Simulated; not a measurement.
Results of a calculation; reference values are marked as such.
The einsteinium ion Es84+, 15 electrons, occupied as [Ne] 3s2 3p3. Level of theory: scalar-relativistic Kohn-Sham, PBEsol, spin-unpolarised, spherical densities, point nucleus (a radial shooting solver on a logarithmic mesh with Libxc functionals).

Unscreened Slater integrals over Kohn-Sham orbitals (cm^-1). Empty in this configuration: 3d.

\begin{tabular}{lr}
integral & value \\ \hline
F0(3p,3p) & 1549100 \\
F2(3p,3p) & 767300 \\
F0(3p,3s) & 1565100 \\
G1(3p,3s) & 1016300 \\
F0(3p,2p) & 2053700 \\
F2(3p,2p) & 536070 \\
G0(3p,2p) & 219180 \\
G2(3p,2p) & 242640 \\
F0(3p,2s) & 2023500 \\
G1(3p,2s) & 177400 \\
F0(3p,3d) & 1616200 \\
F2(3p,3d) & 772930 \\
G1(3p,3d) & 812140 \\
G3(3p,3d) & 548720 \\
F0(3s,3s) & 1585700 \\
F0(3s,2p) & 2063000 \\
G1(3s,2p) & 224740 \\
F0(3s,2s) & 2048600 \\
G0(3s,2s) & 183710 \\
F0(3s,3d) & 1640400 \\
G2(3s,3d) & 680720 \\
F0(2p,2p) & 4159100 \\
F2(2p,2p) & 1948300 \\
F0(2p,2s) & 4011800 \\
G1(2p,2s) & 2356000 \\
F0(2p,3d) & 2188900 \\
F2(2p,3d) & 677660 \\
G1(2p,3d) & 649350 \\
G3(2p,3d) & 373960 \\
F0(2s,2s) & 3937500 \\
F0(2s,3d) & 2182000 \\
G2(2s,3d) & 522780 \\
F0(3d,3d) & 1738800 \\
F2(3d,3d) & 903810 \\
F4(3d,3d) & 586000 \\
\end{tabular}

Derived for the open shells (J is the average intra-shell exchange parameter used in DFT+U). 3p: J = F2/5 = 153500 cm^-1.

Time and hardware: the calculation behind this took 0.11 s (wall time) on one thread (processor not recorded).
